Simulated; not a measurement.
Reactions of `N[Si]([SiH3])(Cl)O[SiH3]`.

Gas-phase electronic energies from the program, PBE0-D4/def2-TZVP geometries. CBS: MP2 limit from def2 TZ/QZ plus the TZ coupled-cluster correction, frozen cores. This one scheme is used for every species. DFT in def2-TZVPP. For Ga, Ge outer-core shells are correlated without core-valence functions, which leaves a few kJ/mol of doubt a bond. Scalar relativity is left out up to krypton. Each species was taken in one conformer, which may not be the lowest.

```csv
reaction,CCSD(T)/CBS(def2) (kcal/mol)
`N[Si]([SiH3])(Cl)O[SiH3]` + `C=CC(=C)C` → `C=C(C)[SiH3]` + `C=C[Si](N)(Cl)O[SiH3]`,?
`N[Si]([SiH3])(Cl)O[SiH3]` + `N[CH2][GeH3]` → `[SiH3]N[CH2][GeH3]` + `N[SiH](Cl)O[SiH3]`,-12.4
`N[Si]([SiH3])(Cl)O[SiH3]` + `[NH2][Ga]([NH2])[F]` → `N[Si](N)([SiH3])Cl` + `[NH2][Ga]([F])[O][SiH3]`,6.2
`N[Si]([SiH3])(Cl)O[SiH3]` + `OP[SiH3]` → `OP([SiH3])[SiH3]` + `N[SiH](Cl)O[SiH3]`,-6.1
`N[Si]([SiH3])(Cl)O[SiH3]` + `[Cl][AlH][Cl]` → `N[SiH]([SiH3])Cl` + `[SiH3][O][Al]([Cl])[Cl]`,-7.2
```

Question: Fill in the missing values. (Best estimate.)

Answer: The calculation gave: `N[Si]([SiH3])(Cl)O[SiH3]` + `C=CC(=C)C` → `C=C(C)[SiH3]` + `C=C[Si](N)(Cl)O[SiH3]`: -4.1 kcal/mol.

Largest T1 diagnostic: 0.014, for `OP([SiH3])[SiH3]`.

Wall times of runs on species here: PBE0-D4/def2-TZVP vibrational analysis (12 runs), 11 s to 3.8 min each. They ran on 2 to 4 threads of various AMD EPYC, Arm Neoverse and Intel Xeon processors (where recorded), plus one NVIDIA H100 GPU for 2 of the runs. Some shared hosts and GPUs; development build.
